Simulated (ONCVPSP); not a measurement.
**Building the ONCV potential for Fm (PBEsol, scalar-relativistic).**

fermium (Fm), optimised norm-conserving Vanderbilt (ONCV), made with ONCVPSP 4.0.1 (PBEsol, scalar-relativistic). Core [Xe] 4f14 5d10, reference 5f12 6s2 6p6 7s2. Waves: 6s+7s: rc 2.10 bohr, ncon 4, nbas 7, qcut 5.9 1/bohr, 2 projectors; 6p: rc 2.65 bohr, ncon 3, nbas 7, qcut 4.4 1/bohr, 2 projectors, debl 1.1 Ha; d scattering state at 0.17 Ha: rc 2.55 bohr, ncon 4, nbas 9, qcut 4.4 1/bohr, 2 projectors, debl 2.2 Ha; 5f: rc 1.35 bohr, ncon 3, nbas 8, qcut 12 1/bohr, 2 projectors, debl 1.6 Ha. Local part: polynomial inside 1.20 bohr (lpopt 4, dvloc0 2 Ha). Core correction: polynomial model core, fcfact 0.7.

In the d channel the program set the typed energies aside and used 0.050, 2.250 Ha.

* Cutoffs needed: 58 Ha and 65 Ha (the cutoffs (Ha) at which the residual kinetic energy of the hardest occupied pseudo-wave falls to 1 and 0.1 mHa per electron)
* Ghost test: no bound ghost flagged; GHOST(+) flagged for s at 82.7 eV
* Largest excitation error: +62 meV (all-electron minus pseudo) for 5f11 6s2 6p6 7s0, out of 4 test configurations
* rms error of d²Exc/dni dnj: 4.17 mHa without and 1.34 mHa with the model core

Run time: the ONCVPSP run behind this needed 8.9 s on one thread (processor not recorded).
